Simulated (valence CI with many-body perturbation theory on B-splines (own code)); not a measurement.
## Which ion has this spectrum?

A relativistic CI+MBPT calculation for an atom or ion with 72 electrons gives these levels (eV):

```
J  Parity       E     g
0    even   0.000      
1    even  20.554  1.50
4    even  24.189  1.06
2    even  24.788  1.20
3    even  25.656  1.11
2    even  43.639  1.31
0    even  43.647      
4    even  44.684  1.15
3    even  44.949  1.19
5    even  46.309  1.09
1    even  47.363  1.06
6    even  47.396  1.07
3    even  48.262  1.06
4    even  48.699  1.04
```

The energies are calculated, and their last digits are not significant.

Which is it?
A. Db33+
B. Lr31+
C. No30+
D. Md29+

B. Lr31+, ground level (5d3/2^4) J=0.

Cost: the calculation behind this took 2.5 min on one thread of Intel Xeon at 2.3 GHz. The host was shared, so the time is rough.
